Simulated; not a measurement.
## Molecular dynamics of CH₁₀AlNSSi

Input:

```yaml
crystal:
  periodic: [false, false, false]
  atoms:
    - { symbol: Al, position_ang: [-0.2498, -0.0685, 0.6485] }
    - { symbol: S, position_ang: [1.8642, 1.4493, 1.0807] }
    - { symbol: C, position_ang: [-1.7662, 1.1219, 0.1755] }
    - { symbol: "N", position_ang: [-0.0413, -1.4703, 1.7105] }
    - { symbol: H, position_ang: [1.3526, 0.3173, -0.2235] }
    - { symbol: Si, position_ang: [0.9431, -0.7893, -1.6794] }
    - { symbol: H, position_ang: [1.2539, 2.4026, 0.3861] }
    - { symbol: H, position_ang: [-1.9425, 1.9244, 0.8988] }
    - { symbol: H, position_ang: [-2.7069, 0.5701, 0.0872] }
    - { symbol: H, position_ang: [-1.5872, 1.6023, -0.7942] }
    - { symbol: H, position_ang: [0.7472, -1.5322, 2.3468] }
    - { symbol: H, position_ang: [-0.6313, -2.2789, 1.8686] }
    - { symbol: H, position_ang: [1.9201, -1.8816, -1.706] }
    - { symbol: H, position_ang: [1.2213, 0.04, -2.8588] }
    - { symbol: H, position_ang: [-0.3771, -1.4072, -1.9409] }
magnetization:
  spin_polarized: true
basis:
  gaussian: { orbitals: STO-3G }
hamiltonian:
  xc: pbe0
  dispersion: d4
md:
  timestep: 0.5
  n_steps: 150
  ensemble: nve
  temperature: 1000.0
  initial_velocities: maxwell_boltzmann
  seed: 436704
```

Command:

```bash
$ dft run input.yaml --threads 1 --pin off --max-ram 2048MiB --backend cpu --events-out ev --progress --plain --runs-dir out
```

It starts from a rough guess of a transition structure, not a stationary point.

Output, in part (step lines, the closing report, with atoms numbered from 0):

```
md step     0: t =     0.00 fs  T =  1000.0 K  F+E_penalty+E_count = -27662.97652338 eV  E_kin = 1.680380 eV  conserved = -27661.29614340 eV  (24 SCF iters)
[... lines left out ...]
Total energy: -27664.24541671 eV, -1016.6422675650 hartree
Atom 0 at    -0.244076     0.438165     1.323908 Å, force     1.608771     0.682712    -0.484479 eV/Å
Atom 1 at     1.806267     1.348415     1.303108 Å, force    -2.450112    -0.484564     0.150095 eV/Å
Atom 2 at    -1.892426     0.823215     0.302863 Å, force    -1.408583    -0.839070     0.142226 eV/Å
Atom 3 at    -0.290795    -1.199398     1.932019 Å, force     0.102837    -3.698811    -0.451329 eV/Å
Atom 4 at     1.348445    -0.466346    -3.988659 Å, force     0.140367    -0.360480     1.765837 eV/Å
Atom 5 at     1.207685    -1.066788    -2.601119 Å, force    -1.101282     1.773023    -2.012809 eV/Å
Atom 6 at     1.358175     2.619919     1.126370 Å, force     0.086961    -0.165255    -0.047256 eV/Å
Atom 7 at    -2.803213     0.208773     0.625981 Å, force     1.740354     0.459940    -0.146375 eV/Å
Atom 8 at    -1.691995     0.487231    -0.718457 Å, force     0.219816    -0.540504    -0.189761 eV/Å
Atom 9 at    -2.385790     1.780996     0.076072 Å, force     0.916255     0.549431     0.885363 eV/Å
Atom 10 at     0.378981    -2.036915     2.324236 Å, force    -1.843760     3.467065    -1.360526 eV/Å
Atom 11 at    -1.018297    -1.726294     1.319181 Å, force     1.011635     0.567681     1.463713 eV/Å
Atom 12 at     2.433061    -1.588114    -2.139772 Å, force     0.931687     0.270751     0.628379 eV/Å
Atom 13 at     0.479313    -2.237704    -2.895379 Å, force    -0.900067    -0.660463     0.210317 eV/Å
Atom 14 at     0.439902    -0.112113    -1.732948 Å, force     0.945120    -1.021457    -0.553396 eV/Å
Dipole moment:    -0.200423     0.016272     0.030194 e Å
```

The steps, from the saved trajectory:

```json
{"time (fs)": "0", "T (K)": "1000", "potential energy less start (eV)": "0.000", "conserved less start (meV/atom)": "0.00"}
{"time (fs)": "2.5", "T (K)": "782", "potential energy less start (eV)": "0.378", "conserved less start (meV/atom)": "0.80"}
{"time (fs)": "5", "T (K)": "1047", "potential energy less start (eV)": "-0.075", "conserved less start (meV/atom)": "0.21"}
{"time (fs)": "7.5", "T (K)": "1034", "potential energy less start (eV)": "-0.045", "conserved less start (meV/atom)": "0.84"}
{"time (fs)": "10", "T (K)": "1441", "potential energy less start (eV)": "-0.735", "conserved less start (meV/atom)": "0.42"}
{"time (fs)": "12.5", "T (K)": "1750", "potential energy less start (eV)": "-1.253", "conserved less start (meV/atom)": "0.48"}
{"time (fs)": "15", "T (K)": "1857", "potential energy less start (eV)": "-1.435", "conserved less start (meV/atom)": "0.34"}
{"time (fs)": "17.5", "T (K)": "2029", "potential energy less start (eV)": "-1.726", "conserved less start (meV/atom)": "0.15"}
{"time (fs)": "20", "T (K)": "1822", "potential energy less start (eV)": "-1.375", "conserved less start (meV/atom)": "0.40"}
{"time (fs)": "22.5", "T (K)": "1506", "potential energy less start (eV)": "-0.844", "conserved less start (meV/atom)": "0.44"}
{"time (fs)": "25", "T (K)": "1304", "potential energy less start (eV)": "-0.503", "conserved less start (meV/atom)": "0.56"}
{"time (fs)": "27.5", "T (K)": "1170", "potential energy less start (eV)": "-0.277", "conserved less start (meV/atom)": "0.54"}
{"time (fs)": "30", "T (K)": "1467", "potential energy less start (eV)": "-0.777", "conserved less start (meV/atom)": "0.52"}
{"time (fs)": "32.5", "T (K)": "1860", "potential energy less start (eV)": "-1.443", "conserved less start (meV/atom)": "0.11"}
{"time (fs)": "35", "T (K)": "1809", "potential energy less start (eV)": "-1.352", "conserved less start (meV/atom)": "0.52"}
{"time (fs)": "37.5", "T (K)": "1861", "potential energy less start (eV)": "-1.443", "conserved less start (meV/atom)": "0.28"}
{"time (fs)": "40", "T (K)": "1652", "potential energy less start (eV)": "-1.084", "conserved less start (meV/atom)": "0.78"}
{"time (fs)": "42.5", "T (K)": "1997", "potential energy less start (eV)": "-1.672", "conserved less start (meV/atom)": "0.25"}
{"time (fs)": "45", "T (K)": "1963", "potential energy less start (eV)": "-1.614", "conserved less start (meV/atom)": "0.32"}
{"time (fs)": "47.5", "T (K)": "1757", "potential energy less start (eV)": "-1.265", "conserved less start (meV/atom)": "0.50"}
{"time (fs)": "50", "T (K)": "1568", "potential energy less start (eV)": "-0.950", "conserved less start (meV/atom)": "0.31"}
{"time (fs)": "52.5", "T (K)": "1156", "potential energy less start (eV)": "-0.251", "conserved less start (meV/atom)": "0.77"}
{"time (fs)": "55", "T (K)": "1282", "potential energy less start (eV)": "-0.470", "conserved less start (meV/atom)": "0.18"}
{"time (fs)": "57.5", "T (K)": "1060", "potential energy less start (eV)": "-0.091", "conserved less start (meV/atom)": "0.69"}
{"time (fs)": "60", "T (K)": "1230", "potential energy less start (eV)": "-0.383", "conserved less start (meV/atom)": "0.27"}
{"time (fs)": "62.5", "T (K)": "1163", "potential energy less start (eV)": "-0.266", "conserved less start (meV/atom)": "0.55"}
{"time (fs)": "65", "T (K)": "1136", "potential energy less start (eV)": "-0.219", "conserved less start (meV/atom)": "0.62"}
{"time (fs)": "67.5", "T (K)": "1401", "potential energy less start (eV)": "-0.670", "conserved less start (meV/atom)": "0.34"}
{"time (fs)": "70", "T (K)": "1381", "potential energy less start (eV)": "-0.632", "conserved less start (meV/atom)": "0.47"}
{"time (fs)": "72.5", "T (K)": "1661", "potential energy less start (eV)": "-1.109", "conserved less start (meV/atom)": "0.12"}
{"time (fs)": "75", "T (K)": "1761", "potential energy less start (eV)": "-1.269", "conserved less start (meV/atom)": "0.62"}
```

The run went to its last step. The conserved energy stayed within 0.96 meV per atom of its start (net change 0.62 meV per atom), so the integration is sound. The kinetic energy rose, since the run started high on the potential surface and went downhill. It ends in pieces (CH6AlNS + H4Si), so much of that is their flight and rotation, not heat. A run of 0.075 ps of so small a system gives no equilibrium averages. The orbitals were unrestricted but ended closed-shell. Limits of this set-up: minimal basis.

The planned step would form Al1–Si6, S2–H5 and break Al1–S2, H5–Si6. These pairs go: Al1–Si6 2.71 → 4.45 Å, S2–H5 1.80 → 5.61 Å, Al1–S2 2.64 → 2.24 Å, H5–Si6 1.87 → 1.52 Å. In the last frame they stand as before the step (other bonds may differ from the relaxed reactants and products). Also parted: Al1–H5 1.86 → 5.62 Å. It ends as CH6AlNS + H4Si. Pairs count as bonded within 1.25 times the sum of covalent radii (0.12 Å more for H–H).

Last frame:

```xyz
15
Properties=species:S:1:pos:R:3
Al -0.244 0.438 1.324
S 1.806 1.348 1.303
C -1.892 0.823 0.303
N -0.291 -1.199 1.932
H 1.348 -0.466 -3.989
Si 1.208 -1.067 -2.601
H 1.358 2.620 1.126
H -2.803 0.209 0.626
H -1.692 0.487 -0.719
H -2.386 1.781 0.076
H 0.379 -2.037 2.324
H -1.018 -1.726 1.319
H 2.433 -1.588 -2.140
H 0.479 -2.238 -2.895
H 0.440 -0.112 -1.733
```

Time of the run: 7.3 min on 1 thread of Intel(R) Xeon(R) 6975P-C (Granite Rapids), with other jobs on the host, peak memory 0.2 GiB.
